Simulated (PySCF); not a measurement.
Simulated C 1s region for `O=C(Cl)/C=C/[SiH3]`, binding energy against the vacuum level.

Every computed line was given a Gaussian of 0.4 eV full width at half maximum and an area set by the number of equivalent atoms; the highest printed point is 100. Method used: delta-SCF UKS SCAN, pcX-2 on the ionised atom, pcseg-1 elsewhere, spin-free X2C (PySCF).

(binding energy (eV), intensity): (290.4, 1), (290.5, 4), (290.6, 15), (290.7, 41), (290.8, 76), (290.9, 100), (291.0, 95), (291.1, 71), (291.2, 59), (291.3, 73), (291.4, 96), (291.5, 99), (291.6, 73), (291.7, 38), (291.8, 14), (291.9, 4), (292.0, 1), (292.1, 0), (292.2, 0), (292.3, 0), (292.4, 0), (292.5, 0), (292.6, 0), (292.7, 0), (292.8, 0), (292.9, 0), (293.0, 0), (293.1, 0), (293.2, 0), (293.3, 0), (293.4, 0), (293.5, 0), (293.6, 0), (293.7, 0), (293.8, 0), (293.9, 0), (294.0, 0), (294.1, 0), (294.2, 2), (294.3, 9), (294.4, 27), (294.5, 59), (294.6, 91), (294.7, 100), (294.8, 77), (294.9, 42), (295.0, 16), (295.1, 4), (295.2, 1)

Q: How many maxima does the curve show, and how many computed lines lie under it?

A: The curve has 3 maxima (at 290.9, 291.5 and 294.7 eV). Under it lie 3 lines from 3 inequivalent carbon sites.

Q: Decompose the envelope and assign each component. Numbering: `[O:1]=[C:2]([Cl:3])/[CH:4]=[CH:5]/[SiH3:6]`.

A: 
```json
{"position (eV)": "290.93", "relative area": "1", "line": "C 1s", "atoms": "C5", "environment": "alkene CH carbon"}
{"position (eV)": "291.46", "relative area": "1", "line": "C 1s", "atoms": "C4", "environment": "alkene CH carbon"}
{"position (eV)": "294.68", "relative area": "1", "line": "C 1s", "atoms": "C2", "environment": "acyl halide carbon"}
```

Q: What are the centre and the root-mean-square width of the whole band?

A: The area-weighted mean of the lines is 292.36 eV. Their own spread about it is 1.65 eV (rms) and each Gaussian has σ = 0.4/2.355 = 0.17 eV; the variances add, which gives 1.66 eV.

Lowest listed C 1s: C5, bonded to C (double bond), H and Si. Highest, 3.75 eV above it: C2, bonded to O (double bond), Cl and C. The widest gap between neighbouring values is 3.22 eV, between 291.46 and 294.68 eV. Summing the Pauling electronegativity differences to the bonded atoms, each weighted by its formal bond order, gives -1.00 for the lowest site and +2.39 for the highest; no listed site has a larger sum than the highest.

The curve has no shake-up lines and no vibrational structure. The structure is a single GFN2-xTB conformer in the gas phase; no vibrational or solvent corrections.

The run took about 2.8 min of CPU time (one thread, shared machine).

The values belong to the conformer `[O:1]=[C:2]([Cl:3])/[CH:4]=[CH:5]/[SiH3:6]`: O1–C2–C4–C5 0°.
